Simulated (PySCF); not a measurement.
C4H12NSi, charge +1, singlet, at a GFN2-xTB geometry (a state made from the parent by changing its charge). Base run: M06L/3-21G run with PySCF.

The PySCF input:
```python
from pyscf import gto, scf, dft

mol = gto.M(
    atom='''
C     1.506912   -0.964857    1.180814
N     0.932388   -0.187133    0.092915
C     1.955688    0.269902   -0.835757
Si   -0.710271    0.142554   -0.070780
C    -1.865289   -0.556171    1.235660
C    -1.239849    1.179382   -1.545094
H     2.026638   -1.834812    0.776817
H     2.231695   -0.356971    1.724228
H     0.744370   -1.303905    1.875299
H     2.481949   -0.589073   -1.254502
H     2.681558    0.889862   -0.307634
H     1.527449    0.847943   -1.648907
H    -2.899950   -0.299192    1.012779
H    -1.805798   -1.642692    1.289886
H    -1.640359   -0.162950    2.226489
H    -0.760472    2.157751   -1.545621
H    -0.998687    0.692616   -2.489477
H    -2.316090    1.346069   -1.532570
''',
    basis='3-21g',
    charge=1,
    spin=0,
    verbose=4,
)

mf = dft.RKS(mol)
mf.xc = 'm06l'
mf.kernel()
mf.analyze()
```

Variants of this job, named by their change:

```json
[
 {"change": "base", "ΔE vs base (mEh)": "0.000", "grid points": "207256", "electrons on the grid": "56.00000"},
 {"change": "grids.level = 5", "ΔE vs base (mEh)": "0.013", "grid points": "540064", "electrons on the grid": "56.00000"},
 {"change": "grids.atom_grid = (30, 110)", "ΔE vs base (mEh)": "26.524", "grid points": "44368", "electrons on the grid": "55.99928"},
 {"change": "grids.atom_grid = (99, 590)", "ΔE vs base (mEh)": "0.007", "grid points": "584640", "electrons on the grid": "56.00000"},
 {"change": "grids.level = 0", "ΔE vs base (mEh)": "-46.781", "grid points": "14472", "electrons on the grid": "56.00516"},
 {"change": "grids.level = 1", "ΔE vs base (mEh)": "3.690", "grid points": "61920", "electrons on the grid": "55.99991"},
 {"change": "grids.atom_grid = (50, 194)", "ΔE vs base (mEh)": "-0.492", "grid points": "118944", "electrons on the grid": "55.99991"},
 {"change": "grids.level = 4", "ΔE vs base (mEh)": "0.009", "grid points": "359728", "electrons on the grid": "56.00000"},
 {"change": "grids.prune = off", "ΔE vs base (mEh)": "0.000", "grid points": "329176", "electrons on the grid": "56.00001"},
 {"change": "grids.atom_grid = (150, 974)", "ΔE vs base (mEh)": "0.012", "grid points": "1462080", "electrons on the grid": "56.00000"},
 {"change": "grids.becke_scheme = stratmann", "ΔE vs base (mEh)": "0.014", "grid points": "207256", "electrons on the grid": "55.99999"}
]
```
